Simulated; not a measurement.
The numbers below are computed, except where a source is named.
Valence configurations of the californium ion Cf+ (all share [Rn]). Code: a radial shooting solver on a logarithmic mesh with Libxc functionals. Model: scalar-relativistic Kohn-Sham, PBE, spin-polarised, spherical densities, finite nucleus; open shells are filled with parallel spins first (spin-orbit coupling, left out, can overturn this in heavy ions); Fermi nuclear charge, rms radius 5.84 fm (estimated from 0.836 A^(1/3) + 0.57 fm). Energies are relative to 5f10 7s1; eigenvalues in eV for spin up.

| valence | E (eV) | moment (Bohr magnetons) | e(5f) | e(6d) | e(7p) | e(7s) |
|---|---|---|---|---|---|---|
| 5f10 7s1 | 0.000 | 5 | -11.650 | - | - | -9.735 |
| 5f9.5 7s1.5 | 0.713 | 5 | -14.505 | - | - | -10.335 |
| 5f11 | 1.687 | 3 | -6.719 | - | - | - |
| 5f9 7s2 | 2.271 | 5 | -17.513 | - | - | -10.911 |
| 5f10 6d1 | 2.899 | 5 | -10.642 | -6.247 | - | - |
| 5f9 6d1 7s1 | 3.555 | 7 | -16.056 | -8.354 | - | -10.719 |
| 5f10 7p1 | 4.362 | 5 | -13.301 | - | -6.293 | - |
| 5f9 7s1 7p1 | 6.398 | 7 | -19.039 | - | -7.119 | -12.284 |
| 5f9 7p2 | 11.561 | 7 | -20.576 | - | -7.857 | - |
| 5f8 7s1 7p2 | 17.978 | 9 | -26.806 | - | -8.594 | -14.586 |

NIST lists [Rn] 5f10 7s1 as the ground configuration; this level of theory agrees among the configurations tried. The energies are those of spherical high-spin densities, not of single terms.

Cost: 10 timed runs behind this took 0.28 to 0.29 s of wall time each (median 0.28 s), on one thread (processor not recorded).
